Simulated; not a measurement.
**MP2, SCS-MP2 and SOS-MP2 from spin components**

System: HO (SMILES [OH-]), charge -1, singlet, geometry from GFN2-xTB (a gas-phase anion, which may not be bound at this level). Level: MP2/6-31G. Sums are taken with unrounded values, so a last digit can differ.

Input for the program:
Input:
```yaml
crystal:
  periodic: [false, false, false]
  atoms:
    - {symbol: O, position_ang: [-0.00000000, -0.00000000, -0.10875384]}
    - {symbol: H, position_ang: [0.00000000, 0.00000000, 0.87003075]}
basis:
  gaussian:
    orbitals: 6-31G
total_charge: -1
magnetization: {spin_polarized: false}
correlation: {method: mp2}
```

It gave an SCF energy of -75.311750 Eh, a same-spin correlation energy of -0.031052 Eh and an opposite-spin one of -0.094279 Eh.

Problem. Work out the MP2, SCS-MP2 (6/5 and 1/3) and SOS-MP2 (1.3 and 0) correlation and total energies.

Solution. MP2: -0.094279 + (-0.031052) = -0.125331 Eh, total -75.437081 Eh, as the program printed. SCS-MP2: 1.2 × (-0.094279) + (-0.031052)/3 = -0.123485 Eh, total -75.435235 Eh. SOS-MP2: 1.3 × (-0.094279) = -0.122562 Eh, total -75.434313 Eh. Opposite spins carry 75 % of the MP2 correlation; same-spin pairs are already kept apart by exchange.
